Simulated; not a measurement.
Computed with an electronic-structure code on PBE0-D4/def2-TZVP structures; ΔE is electronic, products minus reactants. CCSD(T)/CBS is the MP2 limit (def2-TZVPP, def2-QZVPP) plus CCSD(T) − MP2 in def2-TZVPP, frozen cores. Double bonds are as drawn, so ΔE can hold a change between cis and trans. DFT in def2-TZVPP. B3LYP here is the variant with VWN-RPA as its local correlation; programs differ in this. For Ti outer-core shells are correlated without core-valence functions, which leaves a few kJ/mol of doubt a bond. Scalar relativity is left out up to krypton. Each species was taken in one conformer, which may not be the lowest.

`[CH3][Ti-]1([OH])([OH])[O]C=CC=[O+]1` + `O[SiH2]/C=C/Cl` → `[CH3][Ti-]1([OH])([Cl])[O]C=CC=[O+]1` + `O/C=C/[SiH2]O`  (redistribution)

| level | ΔE (kJ/mol) |
| --- | --- |
| PBE-D4 | -35.7 |
| r2SCAN | -40.3 |
| PBE0 | -41.8 |
| B3LYP | -35.8 |
| HF/def2-TZVPP | -52.0 |
| CCSD(T)/def2-TZVPP | -34.3 |
| HF/def2-QZVPP | -52.3 |
| CCSD/CBS(def2) | -37.5 |

(1) What does CCSD(T)/CBS give? (Estimate.)

Largest T1 diagnostic among the species: 0.023, so the coupled-cluster value is less sure than usual.

## Answers

(1) Computed: -35.9 kJ/mol. The listed levels differ from it by 0.2, -4.4, -5.9, 0.1, -16.1, 1.6, -16.4, -1.6 kJ/mol.

From PBE to PBE0 (25 % exact exchange), in def2-TZVPP and without D4, ΔE moves by −6.3 kJ/mol. In def2-TZVPP, CCSD(T) changes the Hartree–Fock value by +17.7 kJ/mol (the triples alone add +1.5 kJ/mol) and MP2 changes it by +16.2 kJ/mol.

CCSD(T)/CBS has its own doubt, a few kJ/mol and more with outer-core shells, so smaller differences from it don't rank the levels.

Wall times of runs on species here (10 to 17 atoms): PBE0-D4/def2-TZVPP single point (4 runs), 2.6 to 5.5 s each on 4 threads, plus one NVIDIA H100 GPU for 2 of the runs; PBE0-D4/def2-TZVP vibrational analysis, 5 min on one NVIDIA H100 GPU, with 4 threads. They ran on AMD EPYC 7R13 or Arm Neoverse V1. The hosts and some GPUs were shared, and the program was a development build.
